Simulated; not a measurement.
Values are calculated unless marked as measured or tabulated.
The selenium ion Se3+, configuration [Ar] 3d10 4s2 4p1 (the NIST ground configuration).

Code: a radial shooting solver on a logarithmic mesh with Libxc functionals. Model: non-relativistic Kohn-Sham, PBE, spin-polarised, spherical densities, point nucleus; open shells are filled with parallel spins first.

Energy parts (hartree):
total: -2398.88779
kinetic: 2397.51113
electron-nucleus: -5696.32784
Hartree: 985.64819
exchange-correlation: -85.71927

Orbitals (lengths in bohr, moments of r in powers of bohr):
orbital,occ.,eigenvalue (hartree),<r^2>,<r>
1s up,1,-453.4277,0.002711,0.04499
1s down,1,-453.4251,0.002711,0.04499
2s up,1,-58.74283,0.04708,0.2000
2s down,1,-58.74159,0.04708,0.2000
2p up,3,-52.88828,0.03648,0.1728
2p down,3,-52.88587,0.03648,0.1728
3s up,1,-8.91243,0.3934,0.5847
3s down,1,-8.90869,0.3932,0.5846
3p up,3,-6.89840,0.4133,0.5938
3p down,3,-6.89406,0.4128,0.5935
3d up,5,-3.33396,0.4859,0.6247
3d down,5,-3.32791,0.4825,0.6230
4s up,1,-1.80458,3.132,1.665
4s down,1,-1.75593,3.130,1.663
4p up,1,-1.35809,4.045,1.887
4p down,0,-1.30867,4.082,1.893
4d up,0,-0.74041,7.930,2.630
4d down,0,-0.69950,8.239,2.680
5s up,0,-0.67735,15.09,3.673

The highest occupied level is 4p up at -36.956 eV. The electron density at the nucleus is 2.709e+04 e/bohr^3. Virial ratio -V/T = 2.00057. For comparison, the ionisation energy in NIST's Atomic Spectra Database is 42.947 eV (measured). In exact Kohn-Sham theory the highest level is minus the ionisation energy, but local and semilocal functionals leave it too shallow, through self-interaction and a potential that decays too fast; potentials with the right tail come closer.

Run time: the run behind this took 0.22 s on one thread (processor not recorded).
